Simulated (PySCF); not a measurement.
This PySCF input asks for the NMR shieldings of `C#[C][Ga]([F])[N](CC)CC=C`, C$_{7}$H$_{11}$FGaN; the geometry comes from GFN2-xTB.

```python
import basis_set_exchange as bse
import numpy as np
from pyscf import gto, dft
from pyscf.prop import nmr

atoms = """
C     3.935119    1.359789    0.681820
C     2.792358    1.013006    0.838360
Ga    0.951376    0.454417    1.204723
F     0.480025    0.819350    2.857525
N    -0.156031   -0.743897    0.305481
C    -0.075368   -1.009567   -1.120301
C     1.305709   -0.678798   -1.658326
C    -1.495936   -0.900069    0.865327
C    -2.464901    0.146173    0.377242
C    -2.550030    1.334917    0.946746
H     4.935797    1.659321    0.534273
H    -0.283727   -2.078783   -1.276479
H    -0.831804   -0.437773   -1.677017
H     1.476972    0.399274   -1.607626
H     2.067109   -1.180794   -1.058768
H     1.399854   -0.998460   -2.693325
H    -1.862642   -1.904430    0.619278
H    -1.401485   -0.817814    1.954811
H    -3.063010   -0.100893   -0.490593
H    -1.955477    1.577060    1.818772
H    -3.212827    2.104915    0.587971
"""
names = dict.fromkeys(["C", "Ga", "F", "N", "H"], "pcSseg-1")
basis = {el: gto.basis.parse(bse.get_basis(n, elements=[el], fmt="nwchem")) for el, n in names.items()}
mol = gto.M(atom=atoms, basis=basis, charge=0, verbose=0)
mf = dft.RKS(mol, xc="PBE0")
mf.grids.level = 2
mf.grids.alignment = dft.numint.BLKSIZE   # the property module wants whole blocks of grid points
mf.conv_tol = 1e-9
mf.kernel()

calc = nmr.RKS(mf)   # GIAO
C = mf.mo_coeff
Co = C[:, mf.mo_occ > 0]
resp = mf.gen_response(singlet=True, hermi=2)
def vind(x):   # induced exchange potential for any number of trial vectors
    d = np.einsum("pi,xij,qj->xpq", C, 2 * x.reshape(-1, C.shape[1], Co.shape[1]), Co, optimize=True)
    return np.einsum("xpq,pi,qj->xij", resp(d - d.transpose(0, 2, 1)), C, Co, optimize=True).ravel()
mo1, _ = nmr.rhf.solve_mo1(calc, with_cphf=vind)
sigma = calc.kernel(mo1)
for i, s in enumerate(sigma):   # ppm
    w = np.linalg.eigvalsh((s + s.T) / 2)
    print("%2d %-2s iso %8.1f  s11 %8.1f  s22 %8.1f  s33 %8.1f" % (i, mol.atom_pure_symbol(i), w.mean(), *w))
```

Question: What does it print?

Answer: 
```
 0 C  iso     86.4  s11     -4.0  s22      4.9  s33    258.2
 1 C  iso     94.5  s11    -10.6  s22      5.2  s33    288.8
 2 Ga iso   1518.0  s11   1370.1  s22   1436.9  s33   1747.0
 3 F  iso    340.7  s11    234.5  s22    363.4  s33    424.3
 4 N  iso    118.0  s11     24.4  s22    147.7  s33    181.9
 5 C  iso    136.8  s11    113.1  s22    131.6  s33    165.6
 6 C  iso    163.2  s11    151.4  s22    161.0  s33    177.2
 7 C  iso    130.6  s11    110.0  s22    130.0  s33    151.9
 8 C  iso     29.2  s11   -110.1  s22     32.8  s33    164.9
 9 C  iso     59.0  s11    -57.3  s22     72.0  s33    162.3
10 H  iso     29.9  s11     24.4  s22     24.6  s33     40.8
11 H  iso     28.7  s11     24.0  s22     27.1  s33     34.9
12 H  iso     28.2  s11     23.1  s22     28.6  s33     33.1
13 H  iso     30.1  s11     25.9  s22     30.3  s33     34.1
14 H  iso     30.0  s11     26.0  s22     29.8  s33     34.3
15 H  iso     30.1  s11     25.4  s22     27.4  s33     37.3
16 H  iso     28.5  s11     24.8  s22     26.9  s33     33.9
17 H  iso     27.6  s11     23.6  s22     26.8  s33     32.3
18 H  iso     24.3  s11     20.5  s22     24.6  s33     27.9
19 H  iso     25.5  s11     22.0  s22     24.6  s33     30.1
20 H  iso     26.1  s11     23.8  s22     25.3  s33     29.1
```

These numbers come from an equivalent density-fitted implementation of the same equations, which agrees with the script to about 0.01 ppm for H and up to a few tenths of a ppm for heavy atoms, so last digits may differ.

Relativistic effects, spin–orbit coupling among them, are left out; they matter for Ga and for the light atoms bonded to it.

Size and cost of the density-fitted run: 249 basis functions, 64 s wall time on 1 thread of an Arm Neoverse V2, shared host; peak memory 1.1 GiB.
